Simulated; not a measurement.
The input (input.yaml):

```yaml
crystal:
  periodic: [false, false, false]
  atoms:
    - { symbol: Si, position_ang: [0.059012, 0.061432, -0.050672] }
    - { symbol: Si, position_ang: [0.001165, -0.070093, 2.288329] }
    - { symbol: H, position_ang: [-1.385553, -0.372681, 2.771425] }
    - { symbol: H, position_ang: [0.922487, -1.164424, 2.747502] }
    - { symbol: H, position_ang: [0.459936, 1.224185, 2.895438] }
    - { symbol: "N", position_ang: [1.715849, 0.205014, -0.540553] }
    - { symbol: H, position_ang: [2.392151, -0.471199, -0.18204] }
    - { symbol: H, position_ang: [1.920059, 0.426479, -1.517154] }
    - { symbol: H, position_ang: [-0.655615, 1.242343, -0.629143] }
    - { symbol: Cl, position_ang: [-0.972093, -1.627754, -0.80763] }
basis:
  gaussian: { orbitals: "6-31G*" }
hamiltonian:
  xc: pbe
  dispersion: d4
md:
  timestep: 1.0
  n_steps: 69
  ensemble: nvt_langevin
  temperature: 1000.0
  initial_velocities: maxwell_boltzmann
  seed: 397770
  friction: 0.02
```

Run as:

```bash
$ dft run input.yaml --threads 1 --pin off --max-ram 2048MiB --backend cpu --events-out ev --progress --plain --runs-dir out
```

Hardware: 1 thread of Intel(R) Xeon(R) Platinum 8488C (Sapphire Rapids) (shared host).

Roughly how long does this run take, and how much memory?

2.9 min, with a peak of 0.14 GiB, for 70 ionic steps.
